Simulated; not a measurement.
Reactions of CH$_{6}$BGa, SMILES `B[CH2][GaH2]`.

Isolated molecules relaxed with PBE0-D4/def2-TZVP; ΔE leaves out vibrations. CCSD(T)/CBS is the MP2 limit (def2-TZVPP, def2-QZVPP) plus CCSD(T) − MP2 in def2-TZVPP, frozen cores. This one scheme is used for every species. Functionals use def2-TZVPP. For Ga, Se outer-core shells are correlated without core-valence functions, which leaves a few kJ/mol of doubt a bond. Scalar relativity is left out up to krypton. Each species was taken in one conformer, which may not be the lowest.

```json
{"reaction": "`B[CH2][GaH2]` + `N=C[SeH]` → `BC/N=C/[SeH]` + `[GaH3]`", "PBE0-D4 (kcal/mol)": "20.5"}
{"reaction": "`B[CH2][GaH2]` + `N=C(O)Cl` → `BOC(=N)Cl` + `[CH3][GaH2]`", "PBE0-D4 (kcal/mol)": "-12.9"}
{"reaction": "`B[CH2][GaH2]` + `BNCC=C` → `BN(B)CC=C` + `[CH3][GaH2]`", "PBE0-D4 (kcal/mol)": "-13.2"}
{"reaction": "`B[CH2][GaH2]` + `C=C=N` → `BN=C=C` + `[CH3][GaH2]`", "PBE0-D4 (kcal/mol)": "-21.7"}
```

(1) Give the CCSD(T)/CBS values in the same order. (Best estimate.)

Largest T1 diagnostic: 0.017, for `BN=C=C`.

Results:

(1) The calculation gave: 22.2, -15.0, -14.5, -20.1 kcal/mol.

Wall times of runs on species here (4 to 15 atoms): PBE0-D4/def2-TZVPP single point (11 runs), 0.6 to 6 s each; PBE0-D4/def2-TZVP vibrational analysis (10 runs), 14 s to 3.9 min each. They ran on 2 to 4 threads of various Arm Neoverse processors (where recorded). Some hosts were shared, so the times are rough. The program was a development build.
